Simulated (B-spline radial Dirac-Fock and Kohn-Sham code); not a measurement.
## EELS cross sections of the Eu M2 edge

System: atomic europium, [Xe] 4f7 6s2. The computed values come from an atomic code on a B-spline grid: the first Born approximation with generalised oscillator strengths from a Dirac-Hartree-Slater potential (longitudinal and transverse terms; continuum final states only, so no white lines or fine structure). The edge is taken at 1614.0 eV (tabulated value).

Input of the calculation (task.json; shells as n, l, electrons):

```json
{"items": [{
  "Z": 63,
  "q": 0,
  "cfg": [[1, 0, 2], [2, 0, 2], [2, 1, 6], [3, 0, 2], [3, 1, 6], [3, 2, 10], [4, 0, 2], [4, 1, 6], [4, 2, 10], [4, 3, 7], [5, 0, 2], [5, 1, 6], [6, 0, 2]],
  "A": 153,
  "rrms": 5.1115,
  "do": "eels",
  "beams": [[60, 5], [60, 10], [60, 100], [100, 5], [100, 100], [120, 5], [120, 50], [120, 100], [200, 5], [200, 20], [300, 10], [300, 20], [300, 50], [300, 100]],
  "edges": {"M2": 1614.0}
}]}
```

Launch: `python xray2_run.py task.json out`

Generalised oscillator strength df/dE of the whole subshell in 10⁻³ per eV, against momentum transfer:

```
q (1/a₀)  1 eV above  3 eV above  10 eV above  200 eV above
  0.0400       0.752       0.709        0.676         0.593
  0.0695       0.752       0.709        0.676         0.593
   0.121       0.751       0.709        0.676         0.593
   0.210       0.751       0.708        0.676         0.594
   0.365       0.749       0.707        0.676         0.595
   0.634       0.743       0.702        0.676         0.598
    1.10       0.726       0.689        0.678         0.608
    1.91       0.676       0.652        0.681         0.637
    3.33       0.552       0.555        0.673         0.705
    5.78       0.342       0.378        0.590         0.772
    10.0       0.179       0.201        0.326         0.519
    17.5      0.0363      0.0386       0.0533        0.0862
    30.3     0.00173     0.00165      0.00175       0.00233
```

As q goes to zero the values tend to the optical oscillator strength. At 200 eV above the edge the largest value on this grid is at q = 5.78 per a₀; a free electron at rest would take up the loss of 1814 eV at q = 11.5 per a₀, where the Bethe ridge forms once the loss is well above the edge energy.
